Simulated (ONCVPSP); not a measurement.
## Building the ONCV potential for cerium (Ce) (PBE, scalar-relativistic).

- Element: cerium
- Generator: ONCVPSP 4.0.1
- Type: optimised norm-conserving Vanderbilt (ONCV)
- Functional: PBE
- Relativity: scalar-relativistic
- Frozen core: [Kr] 4d10
- Valence charge: 12
- Reference configuration: 4f1 5s2 5p6 5d1 6s1.5 6p0.5
- Partial waves: 5s+6s: rc 2.60 bohr, ncon 3, nbas 6, qcut 4 1/bohr, 2 projectors; 5p+6p: rc 2.45 bohr, ncon 5, nbas 7, qcut 6 1/bohr, 2 projectors; 5d: rc 2.40 bohr, ncon 4, nbas 9, qcut 4.6 1/bohr, 2 projectors, debl 2.6 Ha; 4f: rc 1.40 bohr, ncon 3, nbas 6, qcut 10.3 1/bohr, 2 projectors, debl 2.3 Ha
- Local potential: polynomial inside 1.10 bohr (lpopt 5, dvloc0 2 Ha)
- Core correction: Teter function fitted to the true core (icmod 2), fcfact 0.5

All-electron outer shells of the reference configuration (PBE, scalar-relativistic, ld1.x):

```json
{"shell": "4p", "level (eV)": "-211.64", "outermost node (bohr)": "0.33", "outermost maximum (bohr)": "0.62"}
{"shell": "4d", "level (eV)": "-111.06", "outermost node (bohr)": "0.31", "outermost maximum (bohr)": "0.66"}
{"shell": "5s", "level (eV)": "-41.17", "outermost node (bohr)": "0.75", "outermost maximum (bohr)": "1.37"}
{"shell": "5p", "level (eV)": "-23.80", "outermost node (bohr)": "0.81", "outermost maximum (bohr)": "1.55"}
{"shell": "4f", "level (eV)": "-5.96", "outermost node (bohr)": "–", "outermost maximum (bohr)": "0.71"}
{"shell": "6s", "level (eV)": "-4.07", "outermost node (bohr)": "1.81", "outermost maximum (bohr)": "3.72"}
{"shell": "5d", "level (eV)": "-3.52", "outermost node (bohr)": "0.92", "outermost maximum (bohr)": "2.15"}
{"shell": "6p", "level (eV)": "-1.62", "outermost node (bohr)": "2.15", "outermost maximum (bohr)": "4.84"}
```

Q: Is a potential produced?

A: No. ONCVPSP 4.0.1 stopped with "test_data: must have ncon+3 <= nbas <= ncon+5, l= 1": the input breaks a rule of the program on the basis size: nbas must lie between ncon + 3 and ncon + 5.

Timing: the ONCVPSP run behind this lasted 0.02 s of wall time on one thread (processor not recorded).
